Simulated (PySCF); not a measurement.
The aim was a calculation of C2H6Mg (SMILES [CH3][Mg][CH3]), singlet, at a GFN2-xTB geometry (such geometries of metal compounds can be far from the true shape) with PBE0/def2-SV(P) in PySCF.

Here is a job for PySCF.
```python
from pyscf import gto, scf, dft

mol = gto.M(
    atom='''
Mg   -0.01819889    0.66989224    0.10834056
C     1.43542092   -0.14320832   -1.21160084
H     1.86730763   -1.00768391   -0.70053360
H     1.86730763   -1.00768391   -0.70053360
H     2.25335339    0.50190837   -1.53163332
H     0.92848128   -0.51145758   -2.10691079
C    -1.41524937   -0.59434568    1.09173900
H    -1.51373670   -1.46845797    0.44255515
H    -2.41245308   -0.18855395    1.26350581
H    -1.02559520   -0.93913775    2.05210105
''',
    basis='def2-sv(p)',
    verbose=4,
)

mf = dft.RKS(mol)
mf.xc = 'pbe0'
mf.kernel()
mf.analyze()
```

The log (banner, timings and long lists left out):

```
Traceback (most recent call last):
  File "input.py", line 3, in <module>
  File "site-packages/pyscf/gto/mole.py", line 119, in M
  File "site-packages/pyscf/gto/mole.py", line 2604, in build
  File "site-packages/pyscf/gto/mole.py", line 2392, in nelec
RuntimeError: Electron number 31 and spin 0 are not consistent
Note mol.spin = 2S = Nalpha - Nbeta, not 2S+1
```

Question: What went wrong, and how is it mended?

Answer: The line of atom 3 was pasted twice. The program stops before any SCF cycle: `RuntimeError: Electron number 31 and spin 0 are not consistent`. Mend: delete the second copy.
```diff
-H     1.86730763   -1.00768391   -0.70053360
```
The mended run converges to -279.50589 Eh.
